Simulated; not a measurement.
Ideal-gas functions of CHAlClNO, SMILES `O=C=[N][AlH][Cl]` at 800 K and 1 bar, from a frequency run at PBE0-D4/def2-TZVP.

Molar mass 105.46 g/mol, point group Cs (symmetry number 1), electronic degeneracy 1, moments of inertia 46.021, 405.679, 451.7 u Å². Harmonic wavenumbers (cm⁻¹, unscaled): 36, 87, 205, 468, 500, 606, 644, 656, 679, 1510, 2020, 2401.

Use S(trans) = R[1.5 ln M + 2.5 ln T − 1.1517]; rotational temperatures θ = 24.2544 K / I; S(rot) = R[ln(√π/σ · √(T³/θAθBθC)) + 1.5]; for each mode x = 1.438777 ν̃/T, S = R[x/(eˣ − 1) − ln(1 − e⁻ˣ)] and H = RT x/(eˣ − 1); 1 cm⁻¹ = 0.0119627 kJ/mol; R = 8.31446 J/(mol·K).

**Question.** By hand: the entropy, in J/(mol·K).

**Answer.** Translation 187.5. Rotation: θ = 0.527, 0.0598, 0.0537 K, giving 127.1. Vibration, mode by mode: 31.08, 23.75, 16.66, 9.99, 9.47, 8.00, 7.54, 7.41, 7.15, 2.17, 1.04, 0.60, in all 124.8. Electronic 0.0. Sum 439.4 J/(mol·K).

**Question.** By hand: H − E and G − E in kJ/mol, counted from the electronic energy.

**Answer.** Zero-point energy ½ × 9812 × 0.0119627 = 58.7; thermal vibration 42.8; translation, rotation and pV give 4 RT = 26.6. H − E = 128.1 kJ/mol, and G − E = 128.1 − 800 × 439.4/1000 = -223.4 kJ/mol.

Vibration gives 28 % of the entropy, 54.8 J/(mol·K) of it from the modes under 150 cm⁻¹: soft modes count most, and the harmonic formula is weakest for them. The sum counts one conformer and one mirror image; others add a mixing term.

Wall times of runs on this molecule (6 atoms): PBE0-D4/def2-TZVP relaxation, 40 s; PBE0-D4/def2-TZVP vibrational analysis, 1.8 min. They ran on 2 threads (processor not recorded). The program was a development build.
